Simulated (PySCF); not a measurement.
This PySCF input asks for the NMR shieldings of SMILES C1=CC=C(C#[C][Ga]([CH3])[CH3])O1, C8H9GaO; the geometry comes from GFN2-xTB.

```python
import basis_set_exchange as bse
import numpy as np
from pyscf import gto, dft
from pyscf.prop import nmr

atoms = """
C    -3.638461    1.067827    0.172905
Ga   -2.337992   -0.457208    0.516879
C    -2.744406   -2.330695    1.197902
C    -0.438396   -0.064838    0.129374
C     0.727356    0.192454   -0.109281
C     2.076960    0.477204   -0.378165
C     3.216659   -0.153116    0.062072
C     4.297123    0.547559   -0.515066
C     3.743411    1.546307   -1.258784
O     2.406764    1.515096   -1.184250
H    -3.456722    1.511196   -0.809892
H    -4.676039    0.724878    0.213555
H    -3.512255    1.859626    0.916689
H    -3.711557   -2.365281    1.706999
H    -2.774637   -3.044919    0.370252
H    -1.971132   -2.666442    1.893973
H     3.262639   -1.002320    0.712891
H     5.340008    0.336239   -0.392995
H     4.180874    2.315685   -1.864253
"""
names = dict.fromkeys(["C", "Ga", "O", "H"], "pcSseg-1")
basis = {el: gto.basis.parse(bse.get_basis(n, elements=[el], fmt="nwchem")) for el, n in names.items()}
mol = gto.M(atom=atoms, basis=basis, charge=0, verbose=0)
mf = dft.RKS(mol, xc="PBE0")
mf.grids.level = 2
mf.grids.alignment = dft.numint.BLKSIZE   # the property module wants whole blocks of grid points
mf.conv_tol = 1e-9
mf.kernel()

calc = nmr.RKS(mf)   # GIAO
C = mf.mo_coeff
Co = C[:, mf.mo_occ > 0]
resp = mf.gen_response(singlet=True, hermi=2)
def vind(x):   # induced exchange potential for any number of trial vectors
    d = np.einsum("pi,xij,qj->xpq", C, 2 * x.reshape(-1, C.shape[1], Co.shape[1]), Co, optimize=True)
    return np.einsum("xpq,pi,qj->xij", resp(d - d.transpose(0, 2, 1)), C, Co, optimize=True).ravel()
mo1, _ = nmr.rhf.solve_mo1(calc, with_cphf=vind)
sigma = calc.kernel(mo1)
for i, s in enumerate(sigma):   # ppm
    print("%2d %-2s %9.2f" % (i, mol.atom_pure_symbol(i), np.trace(s) / 3))
```

Q: What does it print?

A: 
```
 0 C     183.68
 1 Ga   1188.73
 2 C     183.85
 3 C      65.28
 4 C      79.34
 5 C      44.16
 6 C      59.49
 7 C      68.79
 8 C      38.22
 9 O      20.16
10 H      31.01
11 H      31.03
12 H      31.18
13 H      31.04
14 H      31.24
15 H      30.99
16 H      24.65
17 H      25.04
18 H      24.25
```

These numbers come from an equivalent density-fitted implementation of the same equations, which agrees with the script to about 0.01 ppm for H and up to a few tenths of a ppm for heavy atoms, so last digits may differ.

Relativistic effects, spin–orbit coupling among them, are left out; they matter for Ga and for the light atoms bonded to it.

Size and cost of the density-fitted run: 239 basis functions, 120 s wall time on 1 thread of an Arm Neoverse N1, shared host; peak memory 1 GiB.
